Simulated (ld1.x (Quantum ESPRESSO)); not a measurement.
Pseudopotential generation for Bk: TM, PBEsol, fully relativistic.

| Item | Value |
| --- | --- |
| Element | berkelium |
| Generator | ld1.x (Quantum ESPRESSO) 7.5 |
| Type | norm-conserving Troullier–Martins (Kleinman–Bylander form) |
| Functional | PBEsol |
| Relativity | fully relativistic |
| Frozen core | [Rn] 5f8 |
| Valence charge | 3 |
| Reference configuration | 6d1 7s1.5 7p0.5 |
| Partial waves | 7s (bound): rc 2.40 bohr; 7p (bound): rc 4.10 bohr; 6d (bound): rc 2.85 bohr |
| Local potential | all-electron potential smoothed inside 4.00 bohr (lloc = -1) |
| Core correction | none |

Open shells are filled in proportion to 2j + 1 (rel_dist='average').

Q: Does the generator finish with these settings?

A: Yes, a potential is produced and its reference levels are reproduced.

Q: Estimate the cutoffs (Ry, on a coarse ladder) from which the occupation-weighted sum of valence levels, in a spherical-Bessel basis at the reference potential, stays within 10 and 1 mRy of its value at 400 Ry.

A: 12 Ry and 30 Ry.

Q: Does the potential have ghost states?

A: No extra level below or beside the all-electron valence levels (s, p1/2, p3/2, d3/2, d5/2, f tested). The logarithmic derivative shows an extra or strongly shifted pseudo pole above the reference energy (s near 1.00 Ry, p3/2 near 1.75 Ry).

Q: Which valence shell sets the plane-wave cutoff?

A: 7s: its level needs 25 Ry to come within 1 mRy, against 15 Ry for 6d.

Q: Tests: 6d1 7s2 7p0; 6d1 7s1 7p0; 6d1 7s0 7p0; 6d0 7s2 7p1; 6d2 7s1 7p0; 6d1.5 7s1.5 7p0; 6d0 7s2 7p0. Which has the largest error in its energy relative to the reference configuration, and how large is it?

A: 6d0 7s2 7p0, with +144 meV (all-electron minus pseudo) on +3.41 eV.

The run behind this needed 4.7 s (wall time) on one thread (processor not recorded).
